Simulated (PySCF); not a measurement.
**Computed properties of Si(F)2(H)(NCO) (CHF2NOSi), SMILES [SiH](F)(N=C=O)F**

Si(F)2(H)(NCO) (CHF2NOSi), SMILES F[SiH](F)N=C=O. The structure is a stationary point at B3LYP-D3(BJ)/def2-SVP. This is a generated structure with no PubChem entry under its InChIKey; it may be hypothetical. The values are those of a single conformer. All values are computed for the isolated molecule unless a solvent is named; none is compared with measurement here.

**Structure.** The optimised structure has Cs symmetry. All 15 harmonic modes at B3LYP-D3(BJ)/def2-SVP (PySCF) are real, so it is a minimum. With heavy atoms numbered as in [SiH:1]([F:2])([F:3])[N:4]=[C:5]=[O:6], the shortest bond between them is C5–O6 at 1.166 Å and the longest Si1–N4 at 1.695 Å.

**Vibrations.** The strongest infrared lines (harmonic, unscaled, degenerate partners summed) lie at 2463 cm⁻¹ (1406 km/mol, C 69 %, N 18 %, O 12 %), 909 cm⁻¹ (356 km/mol, Si 40 %, F 39 %, H 19 %), 988 cm⁻¹ (233 km/mol, Si 50 %, F 42 %). The softest mode is at 53 cm⁻¹ and the zero-point energy is 18.4 kcal/mol.

**Electronic structure.** r2SCAN/def2-TZVP (PySCF) places the frontier levels at -8.46 and -0.89 eV, a gap of 7.57 eV, and gives a dipole moment of 1.39 D and a mean polarisability of 41.6 bohr³. PBE/def2-TZVP (PySCF) at the same geometry gives -8.12 and -1.23 eV, so its gap is 0.68 eV narrower. An orbital gap is neither the optical nor the fundamental gap.

**Excitations.** TDA-B3LYP/def2-SVPD (PySCF) has S1 at 7.21 eV (172 nm, f = 0.001, dark); the most intense of the 10 singlets computed lies at 9.08 eV (f = 0.59). T1 (TDA) is at 6.57 eV, 0.64 eV under S1. TDA-PBE/def2-SVPD (PySCF) puts S1 at 6.93 eV. No vertical singlet excitation falls in the visible range (under 3.1 eV).

**NMR.** GIAO shifts at PBE0/pcSseg-1 (PySCF) (non-relativistic, atoms alike by connectivity averaged): ¹³C at 126.0 ppm against TMS; ¹H at 4.8 ppm against TMS; ²⁹Si at -71.8 ppm against TMS; ¹⁹F at -144.9 ppm against CFCl3.

**Solvation.** SMD-M06-2X/def2-SVP (PySCF) gives 2.3 kcal/mol in water, -0.7 kcal/mol in 2-propanol, -1.5 kcal/mol in toluene (1 M in both phases, gas-phase geometry); of these solvents toluene holds the molecule best.
